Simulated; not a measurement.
Values are calculated unless marked as measured or tabulated.
Ac58+, 31 electrons, occupied as [Ar] 3d10 4s2 4p1 (the NIST ground configuration).

Level of theory: non-relativistic Kohn-Sham, LB94 model potential, spin-polarised, spherical densities, point nucleus; open shells are filled with parallel spins first (spin-orbit coupling, left out, can overturn this in heavy ions); relativity is left out, which matters for an element this heavy (a radial shooting solver on a logarithmic mesh with Libxc functionals).

Energy parts (Ry):
| part | energy |
|---|---|
| kinetic | 42032.6005 |
| electron-nucleus | -90544.2114 |
| Hartree | 7075.1752 |
(The LB94 potential has no energy functional, so no total or exchange-correlation energy is given.)

Orbitals (lengths in bohr, moments of r in powers of bohr; r(90%) holds 90 % of the orbital's charge):
orbital	occ.	eigenvalue (Ry)	<1/r>	r(90%)	<r^4>
1s up	1	-7156.642	88.49	0.0302	3.732e-07
1s down	1	-7156.639	88.49	0.0302	3.732e-07
2s up	1	-1435.186	21.00	0.109	0.00005803
2s down	1	-1435.138	21.00	0.109	0.00005803
2p up	3	-1396.748	21.05	0.0964	0.00003595
2p down	3	-1396.659	21.05	0.0964	0.00003595
3s up	1	-528.2250	8.421	0.252	0.001716
3s down	1	-528.2404	8.417	0.252	0.001718
3p up	3	-510.0844	8.385	0.243	0.001477
3p down	3	-510.0767	8.382	0.244	0.001478
3d up	5	-476.9319	8.316	0.218	0.0009254
3d down	5	-476.9108	8.314	0.218	0.0009266
4s up	1	-270.0296	4.377	0.467	0.02096
4s down	1	-269.8532	4.387	0.466	0.02087
4p up	1	-261.9621	4.341	0.463	0.02012
4p down	0	-261.8166	4.352	0.463	0.02002

The highest occupied level is 4p up at -3564.2 eV. The spin density at the nucleus is -5.52 e/bohr^3 (1s -2.99, 2s 3.11, 3s 6.37, 4s -12.00). Spin moment in Bohr magnetons: 1.

Time and hardware: the run behind this took 0.13 s on one thread (processor not recorded).
